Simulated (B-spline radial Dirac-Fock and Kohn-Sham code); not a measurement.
# X-ray form factors of uranium in several charge states

Level of theory: relativistic Hartree-Fock (Dirac-Fock) wave functions, averaged over the configuration; an atomic code on a B-spline grid.

Configurations: U⁵⁺ [Rn] 5f1; U⁶⁺ [Xe] 4f14 5d10 6s2 6p6; U¹¹⁺ [Xe] 4f14 5d10 6s2 6p1; U¹²⁺ [Xe] 4f14 5d10 6s2; U¹³⁺ [Xe] 4f14 5d10 6s1. The first column is f₀ of U⁵⁺, the others are differences from it.

```
s (Å⁻¹)     U⁵⁺   Δ U⁶⁺  Δ U¹¹⁺  Δ U¹²⁺  Δ U¹³⁺
      0  87.000  -1.000  -6.000  -7.000  -8.000
   0.05  86.206  -0.942  -5.652  -6.604  -7.566
    0.1  83.964  -0.789  -4.707  -5.524  -6.379
   0.15  80.635  -0.588  -3.416  -4.042  -4.738
    0.2  76.686  -0.391  -2.084  -2.497  -3.007
   0.25  72.546  -0.232  -0.956  -1.173  -1.498
    0.3  68.523  -0.124  -0.164  -0.228  -0.389
   0.35  64.783  -0.057  +0.276  +0.312  +0.279
    0.4  61.373  -0.018  +0.432  +0.517  +0.567
   0.45  58.271  +0.007  +0.403  +0.494  +0.587
    0.5  55.429  +0.025  +0.283  +0.355  +0.457
    0.6  50.338  +0.047  +0.021  +0.031  +0.090
    0.7  45.864  +0.049  -0.105  -0.137  -0.138
    0.8  41.921  +0.033  -0.106  -0.143  -0.181
    0.9  38.467  +0.010  -0.057  -0.079  -0.122
      1  35.438  -0.010  -0.008  -0.012  -0.041
    1.1  32.756  -0.022  +0.019  +0.028  +0.019
    1.2  30.350  -0.025  +0.026  +0.039  +0.047
    1.4  26.167  -0.016  +0.009  +0.016  +0.034
    1.6  22.691  -0.003  -0.011  -0.012  -0.003
```

Values without a named source are computed, but for edge energies of neutral atoms, which are taken from tables.
